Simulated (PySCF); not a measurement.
Bond energies at HF/def2-SVP beside a composite method

PySCF, lowest determinants of a PBE0 search. The composite is CCSD(T) extrapolated to the basis-set limit from two correlation-consistent sets, with core-valence (CV) and scalar-relativistic (SR) terms as its label shows; it has no spin–orbit coupling and nothing beyond (T).

```tsv
species	state (unpaired electrons)	De HF (eV)	De composite (eV)	composite	dissociates to
RbBr	singlet (closed shell)	2.97	3.93	CCSD(T)/CBS(DT)	Rb + Br
BrF	singlet (closed shell)	0.24	2.72	CCSD(T)/CBS(TQ)+CV	Br + F
BCl	singlet (closed shell)	3.86	5.34	CCSD(T)/CBS(TQ)+CV+SR	B + Cl
SnI	doublet (π ↑)	1.80	2.95	CCSD(T)/CBS(DT)	Sn + I
AtCl	singlet (closed shell)	0.59	2.36	CCSD(T)/CBS(TQ)+CV	At + Cl
SiP	doublet (π ↑)	1.29	3.75	CCSD(T)/CBS(TQ)+CV+SR	Si + P
LiO	doublet (π ↑)	1.68	3.68	CCSD(T)/CBS(TQ)+CV+SR	Li + O
PbN	doublet (π ↑)	-1.71	2.31	CCSD(T)/CBS(DT)	Pb + N
```

Problem. Does HF bind more or less than the composite, by how much on average, and where is the difference largest?

Solution. HF/def2-SVP binds less on average, method and basis taken together: the mean signed difference is -2.04 eV and the mean absolute one 2.04 eV; it is largest for PbN (-4.02 eV).

The molecules are drawn from runs that passed checks on state, spin purity and fit, so the hardest cases are missing and the errors look smaller than over all diatomics.

Correlated steps freeze the inner cores (2 to 28 orbitals); shallow outer-core shells are correlated. UHF and ROHF references stand side by side, which adds small steps between rows. Spin–orbit coupling is left out, which matters for elements this heavy, above all for dissociation energies. Where the molecule has an RHF reference, its open-shell atoms are computed with UHF. The CCSD T1 diagnostic is raised in PbN, a sign that a single reference may not be enough there. UHF is strongly spin-contaminated for PbN, SiP, so the ROHF reference used there is far from stable. A negative De means that the minimum lies above the separated atoms at that level. States were picked by a PBE0 search and need not be the measured ground states.
